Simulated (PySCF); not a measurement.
From one molecule to another.

First species: Ru(C5H4Me)(CO)2H, C8H8O2Ru (singlet state).
SMILES: `[H][Ru+]1234(<-[C-]#[O+])(<-[C-]#[O+])<-[cH]5[cH]->1[cH]->2[c-]->3(C)[cH]->45`

Second species: SbH2(SiMe3), C3H11SbSi.
SMILES: `C[Si](C)([SbH2])C`

Levels: B3LYP/def2-SVPD for HOMO energy, LUMO energy, HOMO–LUMO gap and static isotropic polarisability; TDDFT B3LYP/def2-SVPD for lowest singlet excitation; TDA B3LYP/def2-SVPD for lowest triplet excitation (Tamm–Dancoff). Geometries: PBE0-D3(BJ)/def2-SVP. All species are isolated and taken at one optimised geometry (atoms past krypton carry core potentials, spin–orbit coupling is left out); the electronic structure was computed with PySCF and density fitting.

Which of the two has the higher static isotropic polarisability, and by how much?

The first: 128.1 au against 114.4 au, a difference of 13.7 au.

Which of the two has the higher HOMO energy, and by how much?

The second: -6.45 eV against -6.53 eV, a difference of 0.08 eV.

Which has the higher S1 energy?

The second: 5.23 eV against 4.23 eV, a difference of 1.00 eV.

Which has the higher HOMO–LUMO gap?

The second: 6.11 eV against 5.53 eV, a difference of 0.58 eV.

Which of the two has the higher T1 energy, and by how much?

The second: 4.62 eV against 3.95 eV, a difference of 0.67 eV.

Which of the two has the higher LUMO energy, and by how much?

The second: -0.34 eV against -1.00 eV, a difference of 0.66 eV.

On the first: The polarisability is 18.98 Å³ as a volume (1 au = 0.148185 Å³). The 10 singlets span 4.23 to 5.64 eV, and their oscillator strengths add up to 0.07. Atoms past krypton carry effective core potentials; spin–orbit coupling is left out.

On the second: The vertical singlet–triplet gap S1 − T1 is 0.61 eV (TDDFT singlet less Tamm–Dancoff triplet; S1: HOMO→LUMO+1, weight 0.98; T1: HOMO→LUMO, weight 0.80). S1 lies 0.88 eV below the HOMO–LUMO gap; its leading configuration is HOMO→LUMO+1, weight 0.98. Atoms past krypton carry effective core potentials; spin–orbit coupling is left out.

Timing: of two timed runs behind this (TDDFT B3LYP/def2-SVPD; inputs of 16 to 19 atoms), the shorter took 1.7 min of wall time and the longer 6.1 min, on one thread of Intel Xeon at 2.5 GHz or Intel Xeon at 2.7 GHz. The hosts were shared with other jobs, which can slow a run.
